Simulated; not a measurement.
`C=[CH][Ga]([F])[F]` + HBr → `[F][Ga]([F])[Br]` + ethylene at 500 K and 1 bar (ligand exchange at a Ga–C bond).

Gas-phase electronic energies from the program, PBE0-D4/def2-TZVP geometries. CCSD(T)/CBS adds triple-zeta CCSD(T) − MP2 to the extrapolated MP2 energy (def2 sets, frozen cores). This one scheme is used for every species. For Br, Ga outer-core shells are correlated without core-valence functions, which leaves a few kJ/mol of doubt a bond. Scalar relativity is left out up to krypton. One conformer a species, not always the lowest.

```csv
species,CCSD(T)/CBS energy (Eh),H − E (kJ/mol),S (J/(mol·K))
`C=[CH][Ga]([F])[F]`,-2201.50275,163.3,401.9
HBr,-2573.91920,30.5,213.7
`[F][Ga]([F])[Br]`,-4696.97905,44.9,362.7
`C=C`,-78.48111,155.1,245.3
```

H − E and S are ideal-gas, rigid-rotor, harmonic terms from PBE0-D4/def2-TZVP, for one conformer and one mirror image of each species. 1 Eh = 2625.50 kJ/mol, R = 8.31446 J/(mol·K).

By hand: ΔE, ΔH, ΔS and ΔG.

ΔE = (-4696.97905) + (-78.48111) − (-2201.50275) − (-2573.91920) = -0.03821 Eh = -100.3 kJ/mol. Δ(H − E) = 44.9 + 155.1 − 163.3 − 30.5 = 6.2, so ΔH = -94.1 kJ/mol. ΔS = 362.7 + 245.3 − 401.9 − 213.7 = -7.6 J/(mol·K). ΔG = -94.1 − 500 × (-7.6)/1000 = -90.3 kJ/mol.

By hand: the equilibrium constant, and the temperature at which ΔG would vanish if ΔH and ΔS stayed fixed.

log₁₀ K = −ΔG/(RT ln 10) = 9.4. ΔG = 0 at ΔH/ΔS = 12382 K, far beyond where these terms or the molecules hold.

The number of gas molecules stays the same, so ΔS is small and ΔH decides. A doubt of 5 kJ/mol in ΔE shifts log₁₀ K by 0.5 here. Other conformers and mirror images would add mixing entropy, several J/(mol·K) or more a flexible species. These are equilibria of isolated gas molecules and say nothing of rates. Largest T1 diagnostic: 0.014 (customary marks: 0.02 for closed shells, 0.045 for open ones).

Wall times of runs on species here (2 to 8 atoms): PBE0-D4/def2-TZVP relaxation (4 runs), 2.5 to 19 s each; PBE0-D4/def2-TZVP vibrational analysis (4 runs), 3.5 to 58 s each. They ran on 2 to 4 threads of AMD EPYC 7R13 or Intel Xeon 6975P-C (where recorded). Some hosts were shared, so the times are rough. The program was a development build.
